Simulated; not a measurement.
The gradient vanishes at this geometry of Au2H2.

```xyz
4

Au     0.1610     0.0000    -2.0989
Au    -0.4297     0.0000     0.5642
H     -0.6224     0.0000     2.1486
H      0.8910     0.0000    -0.6138
```
Charge 0, spin multiplicity 1.

**Question.** Minimum or saddle, according to PBE-D3(BJ)/def2-TZVP with def2 ECPs, restricted as run?

**Answer.** Minimum. Harmonic wavenumbers (cm⁻¹): 114, 386, 389, 1136, 1598, 2084. The finite-difference Hessian keeps the D3 coordination weights fixed. Another start of this set ends 2.04 kcal/mol lower at this level (planar, 4 bonds (1 Au with 1 neighbour, 1 Au with 3 neighbours, 2 H with 2 neighbours); C2v). Spin–orbit coupling is left out, which matters for heavy atoms.
